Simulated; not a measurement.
`C[O][GeH]([SH])[Cl]` + CH₄ → `[CH3][GeH]([SH])[Cl]` + CH₃OH  (formal exchange of groups at a Ge–O bond)

Isolated molecules relaxed with PBE0-D4/def2-TZVP; ΔE leaves out vibrations. CBS: MP2 limit from def2 TZ/QZ plus the TZ coupled-cluster correction, frozen cores. This one scheme is used for every species. Functionals use def2-TZVPP. For Ge outer-core shells are correlated without core-valence functions, which leaves a few kJ/mol of doubt a bond. Scalar relativity is left out up to krypton. One conformer a species, not always the lowest.

```tsv
level	ΔE (kJ/mol)
PBE	44.2
SCS-MP2/def2-TZVPP	51.8
CCSD/def2-TZVPP	47.2
HF/def2-QZVPP	50.9
```

Q: What does CCSD(T)/CBS give? (An estimate is asked.)

A: The calculation gave: +46.5 kJ/mol. The listed levels differ from it by -2.3, 5.3, 0.7, 4.4 kJ/mol.

Largest T1 diagnostic among the species: 0.011.

The D4 term adds +4.4 kJ/mol with B3LYP and +2.5 kJ/mol with PBE0; it sums over pairs of atoms, weighted by their polarisabilities, and B3LYP, whose exchange is more repulsive, gets the larger term.

B3LYP here is the variant with VWN-RPA as its local correlation; programs differ in this.

CCSD(T)/CBS has its own doubt, a few kJ/mol and more with outer-core shells, so smaller differences from it don't rank the levels.

Wall times of runs on species here (5 to 10 atoms): PBE0-D4/def2-TZVPP single point (4 runs), 0.25 to 6.5 s each; CCSD(T)/def2-QZVPP single point (2 runs), 4.8 to 87 s each. They ran on 2 threads of AMD EPYC 7R13 (where recorded). Some hosts were shared with other jobs. The program was a development build.
